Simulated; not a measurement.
C4H9O2Si, charge +1, singlet, at a GFN2-xTB geometry (a state made from the parent by changing its charge), atoms displaced at random by about 0.03 Å a coordinate; the program with HF/STO-3G, gradient.

Input for the program:
Input:
```yaml
crystal:
  periodic: [false, false, false]
  atoms:
    - {symbol: C, position_ang: [-2.81894875, -0.73691433, 0.03878077]}
    - {symbol: C, position_ang: [-1.53537949, -1.19762833, 0.19041689]}
    - {symbol: Si, position_ang: [-0.01767118, -0.08006815, 0.05518797]}
    - {symbol: O, position_ang: [1.44622139, -0.59605603, 0.15752280]}
    - {symbol: C, position_ang: [2.30256587, -1.65534857, 0.29368211]}
    - {symbol: O, position_ang: [-0.28689705, 1.44096432, -0.27821048]}
    - {symbol: C, position_ang: [0.28114261, 2.70597474, -0.42441097]}
    - {symbol: H, position_ang: [-3.06851253, 0.41224395, -0.10805561]}
    - {symbol: H, position_ang: [-3.64804398, -1.34615142, 0.15787074]}
    - {symbol: H, position_ang: [-1.38161861, -2.27289620, 0.32989799]}
    - {symbol: H, position_ang: [2.21340949, -2.14077643, 1.30962499]}
    - {symbol: H, position_ang: [3.39625962, -1.32131459, 0.27193079]}
    - {symbol: H, position_ang: [2.22740592, -2.43791788, -0.45443579]}
    - {symbol: H, position_ang: [1.40658026, 2.62600142, -0.34656168]}
    - {symbol: H, position_ang: [0.06646884, 3.03938773, -1.41203874]}
    - {symbol: H, position_ang: [-0.11046409, 3.39557437, 0.33659617]}
basis:
  gaussian:
    orbitals: STO-3G
hamiltonian:
  xc: hf
total_charge: 1
output: {forces: true}
```

It wrote (shortened):

```
Functional definition: HF
647 factors; integrals over basis functions are off by at most 4.3e-5 eV
mean field evaluation 1: about -15995.4677 eV, gradient 3.0e1 eV
mean field evaluation 2: about -15995.7299 eV, gradient 3.0e1 eV
mean field evaluation 4: about -15998.8271 eV, gradient 2.1e0 eV
mean field evaluation 8: about -15998.8472 eV, gradient 1.5e-2 eV
mean field -15998.84499638 eV, -587.9467092102 hartree, gradient 1.0e-5 eV, S^2 0.000000; 0 other end points of the search recorded, 0 dependent functions left out
the calculation of the forces begins
reference -15998.84499638 eV, -587.9467092102 hartree; 31, 31 occupied and 17, 17 virtual orbitals, 647 factors
Total energy: -15998.84499638 eV, -587.9467092102 hartree
Atom 0 at    -2.818949    -0.736914     0.038781 Å, force     5.215154     4.472146     0.247931 eV/Å
Atom 1 at    -1.535379    -1.197628     0.190417 Å, force    -2.349911     1.651753    -0.816574 eV/Å
Atom 2 at    -0.017671    -0.080068     0.055188 Å, force    -1.548163    -0.679554    -0.146774 eV/Å
Atom 3 at     1.446221    -0.596056     0.157523 Å, force    -1.101414     2.707301    -0.673484 eV/Å
Atom 4 at     2.302566    -1.655349     0.293682 Å, force     3.758372    -2.037011     2.628605 eV/Å
Atom 5 at    -0.286897     1.440964    -0.278210 Å, force    -1.406630    -2.623378     0.611895 eV/Å
Atom 6 at     0.281143     2.705975    -0.424411 Å, force     3.317932    -0.344175     1.115785 eV/Å
Atom 7 at    -3.068513     0.412244    -0.108056 Å, force     0.837953    -3.528249     0.307443 eV/Å
Atom 8 at    -3.648044    -1.346151     0.157871 Å, force    -2.174096    -1.907883     0.069101 eV/Å
Atom 9 at    -1.381619    -2.272896     0.329898 Å, force     0.207824     0.650539     0.067419 eV/Å
Atom 10 at     2.213409    -2.140776     1.309625 Å, force    -0.321066     0.459129    -1.224273 eV/Å
Atom 11 at     3.396260    -1.321315     0.271931 Å, force    -1.972753    -0.006787    -0.255494 eV/Å
Atom 12 at     2.227406    -2.437918    -0.454436 Å, force    -0.620460    -0.169307    -0.560832 eV/Å
Atom 13 at     1.406580     2.626001    -0.346562 Å, force    -1.358775     0.531172     0.135377 eV/Å
Atom 14 at     0.066469     3.039388    -1.412039 Å, force    -0.533750     0.884708    -1.308943 eV/Å
Atom 15 at    -0.110464     3.395574     0.336596 Å, force     0.049784    -0.060405    -0.197182 eV/Å
Dipole moment:    -0.061934    -0.129311     0.060708 e Å
```
